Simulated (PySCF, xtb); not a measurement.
C₃H₉BClN, SMILES CN(B(C)Cl)C. One conformer was computed; it need not be the lowest.

Harmonic wavenumbers (cm⁻¹) from GFN2-xTB in xtb at its own minimum, in rising order: 93, 131, 139, 155, 227, 279, 284, 366, 418, 430, 562, 810, 872, 978, 1011, 1049, 1088, 1138, 1155, 1209, 1397, 1408, 1411, 1457, 1469, 1480, 1481, 1501, 1504, 1516, 2941, 2945, 2962, 2968, 3010, 3020, 3050, 3055, 3073.

Task: What does B3LYP-D3(BJ)/def2-SVP in PySCF 2.14.0 give at its own minimum? (Estimate from the structure and the level; the computed values follow.)

Result: 62, 119, 147, 170, 249, 286, 308, 387, 442, 468, 579, 807, 876, 978, 1053, 1078, 1113, 1170, 1174, 1244, 1327, 1430, 1437, 1443, 1448, 1466, 1467, 1475, 1477, 1554, 2996, 3003, 3024, 3051, 3057, 3088, 3137, 3167, 3174. Paired by order, the mean absolute difference is 35 cm⁻¹ and the zero-point energies are 77.3 and 78.5 kcal/mol.
